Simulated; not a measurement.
Basis-set extrapolation for CH$_{7}$AlOSSi (PBE0-D4/def2-TZVP geometry, frozen core, the Gaussian-basis code of the program). Multiplicity 1, RHF reference.

```json
{"": "HF", "def2-TZVPP": "-1045.309865", "def2-QZVPP": "-1045.342362"}
{"": "MP2 correlation", "def2-TZVPP": "-0.797111", "def2-QZVPP": "-0.859124"}
{"": "CCSD(T) correlation", "def2-TZVPP": "-0.892987", "def2-QZVPP": "not run"}
```

Energies in hartree. Use E(X) = E(∞) + A·exp(−7.88·√X) for Hartree–Fock and E(X) = E(∞) + B·X^(−2.97) for correlation, with X = 3 and 4, and add CCSD(T) minus MP2 of the smaller set to the MP2 limit.

Question: What is the CCSD(T) energy at the basis-set limit?

Answer: HF limit: -1045.342362 + (-0.032497) × 0.13774 = -1045.34684. MP2 limit: -0.859124 + (-0.062013) × 0.74074 = -0.90506. Higher-order term: -0.892987 − (-0.797111) = -0.09588. Total: -1046.34778 hartree, 380.5 kJ/mol below CCSD(T)/def2-TZVPP.

Wall-clock times of runs on this molecule (12 atoms): PBE0-D4/def2-TZVPP single point, 4.8 s; CCSD(T)/def2-TZVPP single point, 4 min. They ran on 4 threads of Arm Neoverse V1. The hosts were shared, and the program was a development build.
